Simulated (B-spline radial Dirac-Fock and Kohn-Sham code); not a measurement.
Ionisation of each subshell: Sg⁷³⁺

System: seaborgium as Sg⁷³⁺, configuration [Ar] 3d10 4s2 4p3 (predicted ground configuration); nuclear rms radius 5.9666 fm (A = 269).

The computed values come from a radial atomic solver: multi-electron Dirac-Fock with separately optimised hole states, Breit and Lamb-shift corrections added in first order. Correlation energy is missing from these numbers. Energies are counted from the vacuum level. Subshells whose hole state is unreliable or did not converge are left out.

All terms are in eV, carry their sign (relaxation lowers the binding energy) and add up to the binding energy; ⟨r⟩ is the mean radius of the orbital in the initial state.

```
subshell  −ε (Koopmans)  relaxation    Breit  self-energy  vacuum polarisation  binding energy  ⟨r⟩ (bohr)
      1s       171147.8      -71.49  -799.98      -627.43               197.77        169846.6       0.011
      2s        38062.7      -25.98  -109.81      -115.02                36.04         37848.0       0.045
   2p3/2        29054.6      -23.77   -84.21       -10.82                -0.94         28934.9       0.047
      3s        13551.5       -5.27   -25.70       -27.86                 8.94         13501.6       0.116
   3p3/2        11098.5       -4.41   -18.80        -3.39                -0.30         11071.6       0.128
   3d3/2        10441.0       -6.26   -17.79         1.28                -0.34         10417.9       0.109
   3d5/2        10072.3       -5.45   -12.25         0.43                -0.31         10054.7       0.115
      4s         6587.1       -0.63    -8.97        -9.54                 3.08          6571.0       0.231
      4p         5923.8       -0.58    -8.81        -1.48                 0.17          5913.1       0.254
```

For the deepest level, K (1s), the Breit terms make up -0.471 % of the binding energy, QED -0.253 % and orbital relaxation -0.042 %.

Going to the tabulated ground configuration of the next ion removes an electron from N2,3 (4p), computed at 5913.1 eV. NIST lists 5680 ± 90 eV as the ionisation energy of this species (theoretical), -233.10 eV from the computed value. Where a p, d or f shell is open in either ion the computed value averages over both j values and all terms, while the table refers to the lowest levels; that difference holds spin-orbit splitting (largest in heavy or highly charged ions), term energies where several electrons share open shells, and correlation, and it can reach 10 % or more.
